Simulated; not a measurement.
A set of 12 reactions (isomerisation), with CCSD(T)/CBS values in kJ/mol:

| reaction | ΔE |
| --- | --- |
| `[CH3][AlH][CH2]CCl` → `C[CH]([AlH2])CCl` | 53.7 |
| `BC(C)=N` → `B1CCN1` | -137.4 |
| `B[SiH](F)[SeH]` → `B[Se][SiH2]F` | -95.4 |
| `C[SiH](Cl)C#CO` → `C=C=C(Cl)O[SiH3]` | 143.8 |
| `N[Si]1(O)CC1` → `C[SiH2]C(N)=O` | 95.5 |
| `O/C(S)=[CH]/[AlH2]` → `C=[C](S)[AlH][OH]` | -195.8 |
| `FC1C=C1[SiH3]` → `F[SiH]1C=CC1` | -337.7 |
| `Cc1cc[nH]c1` → `C#CC(N)C=C` | 234.2 |
| `[BH2][AlH][BH]O` → `B[O][AlH][BH2]` | -177.7 |
| `NC[SiH](Cl)Cl` → `C[Si](N)(Cl)Cl` | -165.2 |
| `CC1[SiH2]C1=S` → `CC#CS[SiH3]` | -81.2 |
| `NBO[SiH3]` → `OBN[SiH3]` | 42.7 |

Gas-phase electronic energies from the program, PBE0-D4/def2-TZVP geometries. CBS: MP2 limit from def2 TZ/QZ plus the TZ coupled-cluster correction, frozen cores. Functionals use def2-TZVPP. B3LYP here is the variant with VWN-RPA as its local correlation; programs differ in this. For Se outer-core shells are correlated without core-valence functions, which leaves a few kJ/mol of doubt a bond. Scalar relativity is left out up to krypton. One conformer a species, not always the lowest. Close contacts that the SMILES don't draw, and that count in the energies: Se···B 2.25 Å in `B[SiH](F)[SeH]`.

(1) Give the mean, mean absolute and largest difference (level minus CCSD(T)/CBS, kJ/mol) for: r2SCAN-D4, B3LYP-D4, ωB97X-V, ωB97M-V, B2PLYP, r2SCAN, PBE0, B3LYP, HF/def2-TZVPP, SCS-MP2/def2-TZVPP, CCSD(T)/def2-TZVPP, MP2/def2-QZVPP, MP2/CBS(def2), CCSD/CBS(def2). (Estimate.)

The largest T1 diagnostic in the set is 0.016, for `CC1[SiH2]C1=S` (customary mark 0.02).

CCSD(T)/CBS is a level of theory with its own doubt, and the functionals carry their triple-zeta basis error, so these figures describe this set and don't rank the functionals.

## Answers

(1) Computed: 
```json
{"level": "r2SCAN-D4", "mean": "7.0", "mean absolute": "11.4", "largest": "36.7"}
{"level": "B3LYP-D4", "mean": "1.4", "mean absolute": "9.8", "largest": "-28.6"}
{"level": "ωB97X-V", "mean": "3.4", "mean absolute": "8.6", "largest": "24.7"}
{"level": "ωB97M-V", "mean": "2.5", "mean absolute": "5.3", "largest": "14.7"}
{"level": "B2PLYP", "mean": "0.3", "mean absolute": "6.2", "largest": "-18.5"}
{"level": "r2SCAN", "mean": "7.1", "mean absolute": "11.4", "largest": "36.4"}
{"level": "PBE0", "mean": "8.7", "mean absolute": "14.3", "largest": "43.2"}
{"level": "B3LYP", "mean": "1.5", "mean absolute": "10.6", "largest": "-30.3"}
{"level": "HF/def2-TZVPP", "mean": "-9.6", "mean absolute": "17.9", "largest": "-48.4"}
{"level": "SCS-MP2/def2-TZVPP", "mean": "-2.1", "mean absolute": "4.2", "largest": "-12.8"}
{"level": "CCSD(T)/def2-TZVPP", "mean": "0.3", "mean absolute": "2.7", "largest": "-6.9"}
{"level": "MP2/def2-QZVPP", "mean": "0.8", "mean absolute": "7.6", "largest": "22.0"}
{"level": "MP2/CBS(def2)", "mean": "0.7", "mean absolute": "8.5", "largest": "22.2"}
{"level": "CCSD/CBS(def2)", "mean": "-1.6", "mean absolute": "3.2", "largest": "-8.5"}
```

Wall-clock times of runs on species here (8 to 13 atoms): PBE0-D4/def2-TZVPP single point (24 runs), 1.2 to 4.9 s each; B3LYP-D4/def2-TZVPP single point (24 runs), 1.9 to 7.5 s each; wB97X-V/def2-TZVPP single point (24 runs), 2.8 to 12 s each; wB97M-V/def2-TZVPP single point (24 runs), 3.9 to 19 s each; PBE0-D4/def2-TZVP relaxation (24 runs), 12 s to 2.2 min each; PBE0-D4/def2-TZVP vibrational analysis (13 runs), 79 s to 3.7 min each. They ran on 2 to 4 threads of various AMD EPYC, Arm Neoverse and Intel Xeon processors (where recorded). Some hosts were shared with other jobs. The program was a development build.
